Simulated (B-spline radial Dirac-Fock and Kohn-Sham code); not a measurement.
# Ionisation of each subshell: Fr⁵⁷⁺

System: francium as Fr⁵⁷⁺, 1s2 2s2 2p6 3s2 3p6 3d10 4s2; nuclear rms radius 5.6951 fm (A = 223).

These are calculated numbers from a radial atomic solver; the model is multi-electron Dirac-Fock with separately optimised hole states, Breit and Lamb-shift corrections added in first order. Correlation and solid-state effects are left out. Energies are counted from the vacuum level.

All terms are in eV, carry their sign (relaxation lowers the binding energy) and add up to the binding energy; ⟨r⟩ is the mean radius of the orbital in the initial state.

```csv
subshell,−ε (Koopmans),relaxation,Gaunt,retardation,QED,binding energy,⟨r⟩ (bohr)
K (1s),105218.0,-57.27,-435.26,40.83,-210.27,104556.0,0.015
L1 (2s),22098.8,-20.88,-52.71,4.08,-33.76,21995.6,0.061
L2 (2p1/2),21377.4,-25.57,-88.55,8.80,-1.86,21270.2,0.050
L3 (2p3/2),18450.2,-21.20,-58.13,13.29,-4.19,18379.9,0.060
M1 (3s),7841.4,-3.54,-11.85,1.05,-8.29,7818.7,0.157
M2 (3p1/2),7521.6,-4.37,-19.28,1.75,-0.73,7499.0,0.148
M3 (3p3/2),6819.4,-3.37,-12.60,2.99,-1.20,6805.2,0.163
M4 (3d3/2),6331.8,-4.91,-9.36,1.01,0.53,6319.1,0.141
M5 (3d5/2),6184.7,-4.43,-6.89,1.09,0.16,6174.6,0.146
N1 (4s),3834.8,-0.32,-4.23,0.47,-2.81,3827.9,0.310
```

For the deepest level, K (1s), the Breit terms make up -0.377 % of the binding energy, QED -0.201 % and orbital relaxation -0.055 %.

Spin-orbit splittings: 2p 2890.3 eV, 3p 693.8 eV, 3d 144.5 eV.

Going to the tabulated ground configuration of the next ion removes an electron from N1 (4s), computed at 3827.9 eV. NIST lists 3828 ± 6 eV as the ionisation energy of this species (theoretical), +0.06 eV from the computed value, within the stated uncertainty.
